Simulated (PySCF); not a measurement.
Constitutional and geometric isomers with formula C5H12. All species are isolated molecules in the gas phase. One relaxed conformer stands for each flexible species; it need not be the lowest. Strings in code marks are SMILES.

All values below come from B3LYP-D3(BJ)/def2-TZVP run with PySCF 2.14.0. B3LYP has the VWN-RPA correlation part, as in Gaussian. 

| species | HOMO (eV) | HOMO–LUMO gap (eV) |
|---|---|---|
| `CC(CC)C` (C–C–C–C torsion 63°) | -8.61 | 9.48 |
| `CCCCC` (C–C–C–C torsion -180°, C–C–C–C torsion 180°) | -8.68 | 9.58 |
| `CC(C)(C)C` | -8.79 | 9.44 |
